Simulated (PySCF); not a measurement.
# What settings do to a single point of [Ce(H2O)7]3+

The sound run of [Ce(H2O)7]3+ (singlet in the valence; each metal's 4f electrons, 1 of them, lie in its core potential, out of spins and levels; a saddle point, relaxed within its symmetry) uses PySCF 2.14.0, RKS BP86, Ce lcecp-1-SVP with ECP47, O def2-SVP, H def2-SVP; non-relativistic Hamiltonian with scalar-relativistic core potentials where named; density fitting; no spin-orbit coupling, grid (50, 194), threshold 1e-8 Eh and 55 cycles, at the relaxed geometry:

```xyz
22

Ce    0.0001    0.0000    0.0000
O    -0.0013    0.0000    2.5224
H     0.7695    0.0000    3.1389
H    -0.7730    0.0000    3.1379
O    -0.0013    0.0000   -2.5224
H     0.7695    0.0000   -3.1389
H    -0.7730    0.0000   -3.1379
O     2.5681    0.0000    0.0000
H     3.1824    0.0000    0.7691
H     3.1824    0.0000   -0.7691
O     0.7857    2.4299    0.0000
H     0.9568    3.0146    0.7730
H     0.9568    3.0146   -0.7730
O    -2.0700    1.5107    0.0000
H    -2.5455    1.8964    0.7707
H    -2.5455    1.8964   -0.7707
O    -2.0700   -1.5107    0.0000
H    -2.5455   -1.8964    0.7707
H    -2.5455   -1.8964   -0.7707
O     0.7857   -2.4299    0.0000
H     0.9568   -3.0146    0.7730
H     0.9568   -3.0146   -0.7730
```

There Ce1 has a Mulliken charge of 1.11 e and the dipole about the centre of mass is 0.02 D. Each run below changes one thing and starts from free metal ions and neutral atoms unless it says otherwise; with 55 cycles, smearing, a level shift and second-order steps follow where DIIS fails, and their cycles count. Energy shifts count from the sound run. On f atoms grids over 110 angular points are at least (60, 302).

| change | outcome | cycles | energy shift (eV) | largest force component (eV/Å) | charge on Ce1 (e) | dipole about the centre of mass (D) |
| --- | --- | --- | --- | --- | --- | --- |
| start from a density of up to 30 smeared cycles (not counted) | converged | 7 | 0.0000 | 0.00 | 1.11 | 0.02 |

(1) One further run converged with energy shift (eV) 1.03, largest force component (eV/Å) 1.74, charge on Ce1 (e) 1.21, dipole about the centre of mass (D) 0.02. Which change was it?
A. spin (2S) set to 8, limit 95 cycles
B. grid (99, 590)
C. all coordinates × 1.05

(2) And the other changes listed?

Forces carry noise of the integration grid, about 0.01 to 0.03 eV/Å.

An lcecp potential fixes the number of 4f electrons, so in runs with it no electron can move into or out of that shell.

Results:

(1) C.

(2) 
```csv
change,outcome,cycles,energy shift (eV),largest force component (eV/Å),charge on Ce1 (e),dipole about the centre of mass (D)
"grid (99, 590)",converged,10,0.0004,0.01,1.11,0.02
"spin (2S) set to 8, limit 95 cycles",not converged,95,–,–,–,–
```

Run times: 6 timed runs behind this (inputs of 22 atoms; 1 unconverged or failed) lasted 18 s to 2.2 min of wall time each (median 41 s), on 4 threads of Intel Xeon Platinum 8259CL (Skylake/Cascade Lake). The hosts were shared with other jobs, which can slow a run.
